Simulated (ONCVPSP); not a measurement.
## Building the ONCV potential for Au (Z = 79) (PBE, fully relativistic).

Au (Z = 79), optimised norm-conserving Vanderbilt (ONCV), made with ONCVPSP 4.0.1 (PBE, fully relativistic). Core [Kr] 4d10 4f14 5s2, reference 5p6 5d10 6s0.5 6p0.5. Waves: 6s: rc 1.70 bohr, ncon 4, nbas 9, qcut 3.5 1/bohr, 3 projectors, debl 2.1 Ha; 5p+6p: rc 2.10 bohr, ncon 3, nbas 8, qcut 6.5 1/bohr, 2 projectors; 5d: rc 1.30 bohr, ncon 3, nbas 7, qcut 6.5 1/bohr, 3 projectors, debl 1.7 Ha. Local part: polynomial inside 0.85 bohr (lpopt 5, dvloc0 6 Ha). Core correction: Teter function, fcfact 5, rcfact 1.05.

Open shells are filled in proportion to 2j + 1.

Q: Does the generator finish with these settings?

A: No. ONCVPSP 4.0.1 stopped with "optimize: ERROR ps0norm > uunorm, code will stop": the continuity conditions at rc already need more norm inside rc than the all-electron wave has, so norm conservation cannot be met. It happened in the s channel.

Run time: the ONCVPSP run behind this lasted 0.55 s of wall time on one thread (processor not recorded).
